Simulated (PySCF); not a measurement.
## How methods differ on the ionisation energy of Rf(73+)

Rf(73+) [Ar] 3d10 4s2 4p1 (2P) → Rf(74+) [Ar] 3d10 4s2 (1S), as a difference of total energies. Computed with PySCF 2.14 in an uncontracted even-tempered set (17 s from 13 bohr⁻², ratio 2.5; 11 p from 17 bohr⁻², ratio 2.5; 7 d from 30 bohr⁻², ratio 2.5; 4 f from 79 bohr⁻², ratio 2.7; 4 g from 120 bohr⁻², ratio 2.7), with no relativity, point nucleus. Correlated levels: outer shells: [Ne] frozen; virtual orbitals above 40 to 60 times the deepest correlated orbital energy dropped. The calculations carry no spin-orbit coupling.

```
                method  ionisation energy (eV)
                   UHF                  5404.1
                   LDA                  5409.0
                   PBE                  5408.3
                  PBE0                  5407.6
                r2SCAN                  5406.8
                 B3LYP                  5408.7
                B2PLYP                  5407.2
    MP2 (outer shells)                  5405.1
SCS-MP2 (outer shells)                  5404.9
```

A first-order spin-orbit estimate (lowest level to lowest level, LS coupling) adds 176.1 eV.

The gap to the reference is mostly relativistic.

First order in ζ underestimates the shift of j = l − 1/2 levels at high Z.

For comparison: 6200 ± 90 eV (theoretical estimate listed by NIST; NIST Atomic Spectra Database, ionization energies).
